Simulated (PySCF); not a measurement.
CH2NO (SMILES [NH2+]=C=O), charge +1, singlet, at a GFN2-xTB geometry.

Here is a job for PySCF.
```python
from pyscf import gto, scf, dft, tdscf

mol = gto.M(
    atom='''
N    -1.101139    0.012625   -0.053004
C     0.146739   -0.001682    0.007063
O     1.264590   -0.014499    0.060872
H    -1.635986    0.886283   -0.051278
H    -1.653191   -0.848572   -0.107050
''',
    basis='cc-pvdz',
    charge=1,
    spin=0,
    verbose=3,
)

mf = dft.RKS(mol)
mf.xc = 'pbe'
mf.kernel()
td = mf.TDDFT()
td.nstates = 5
td.kernel()
td.analyze()
```

Question: Estimate the HOMO energy that PBE/cc-pVDZ, TDDFT (PySCF) returns for this input.

Answer: -15.59 eV

Question: What number of basis functions does PBE/cc-pVDZ, TDDFT give?

Answer: 52

Question: What lowest excitation energy found does PBE/cc-pVDZ, TDDFT give?

Answer: 6.10 eV
